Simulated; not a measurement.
Results of a calculation; reference values are marked as such.
All-electron atom: As in [Ar] 3d10 4s2 4p3.

Code: a radial shooting solver on a logarithmic mesh with Libxc functionals. Model: scalar-relativistic Kohn-Sham, LDA (Slater exchange, VWN5 correlation), spin-unpolarised, spherical densities, point nucleus.

Energy parts (Ry):
part                        energy
total                  -4515.53377
kinetic                 4600.76733
electron-nucleus      -10890.49123
Hartree                 1935.22810
exchange-correlation    -161.03797

Orbitals (lengths in bohr, moments of r in powers of bohr; r(max) is where P^2 peaks; r(90%) holds 90 % of the orbital's charge):
orbital  occ.  eigenvalue (Ry)  r(90%)   r(max)
1s          2        -859.8444  0.0814  0.02978
2s          2        -109.0970   0.314   0.1703
2p          6        -95.76699   0.290   0.1363
3s          2        -13.92844   0.896   0.5222
3p          6         -9.80632   0.949   0.5210
3d         10         -3.00628    1.14   0.4751
4s          2         -1.08053    2.91    1.606
4p          3         -0.39262    3.99    1.971
5s          0         -0.03436    11.7    5.797

The highest occupied level is 4p at -5.342 eV. The density falls to 0.001 e/bohr^3 at r = 4.39 bohr.

The run behind this took 0.12 s on one thread (processor not recorded).
